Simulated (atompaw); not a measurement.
# Plane-wave convergence, PAW (atompaw) potential for tantalum

```json
{
  "Element": "tantalum",
  "Generator": "atompaw 4.2.0.5",
  "Type": "PAW",
  "Functional": "PBEsol",
  "Relativity": "scalar-relativistic",
  "Frozen core": "[Kr] 4d10 4f14 5s2",
  "Valence charge": "11",
  "Reference configuration": "5p6 5d3 6s0 6p0 (charge +2)",
  "Partial waves": "6s (bound, empty): rc 2.55 bohr; 6s channel at -0.05 Ry: rc 2.45 bohr; 5p (bound): rc 1.45 bohr; 6p (bound, empty): rc 2.55 bohr; 5d (bound): rc 1.80 bohr; 5d channel at -0.2 Ry: rc 1.80 bohr",
  "Local potential": "ultrasoft scheme with l = 3 at 0 Ry, radius 2.15 bohr",
  "Core correction": "smooth core density matched at 2.20 bohr",
  "Augmentation charge": "sinc compensation charge, radius 2.35 bohr; PAW radius 2.55 bohr; waves and projectors: custom rrkj gramschmidtortho"
}
```

The pseudo-atom Hamiltonian at the reference potential is diagonalised in spherical Bessel functions j_l(qr) that vanish at 20 bohr, with q² up to the cutoff. All-electron valence levels (Ry): 6s -1.3503, 5p -4.0407, 6p -0.9116, 5d -1.3469.

**Question.** How do the lowest levels (Ry) of each channel move with the cutoff, and are there ghosts?

**Answer.**

```
cutoff (Ry)     s #1     p #1     p #2     d #1     f #1  Σ f·Δε (mRy)
          8  -1.3500  -1.1079  -0.9034  -1.0432  -0.3142       18508.2
         15  -1.3503  -3.8010  -0.9115  -1.2480  -0.3151        1735.3
         25  -1.3503  -4.0224  -0.9116  -1.3400  -0.3151         131.0
         45  -1.3503  -4.0405  -0.9116  -1.3467  -0.3151           2.3
         60  -1.3503  -4.0405  -0.9116  -1.3469  -0.3151           1.4
         90  -1.3503  -4.0407  -0.9116  -1.3469  -0.3151           0.3
        400  -1.3503  -4.0408  -0.9116  -1.3469  -0.3151           0.0
```

Result: no extra level below or beside the all-electron valence levels (s, p, d, f tested); 10 mRy is reached at 35 Ry and 1 mRy at 70 Ry.

The atompaw run behind this took 8.5 s of wall time on one thread (processor not recorded).
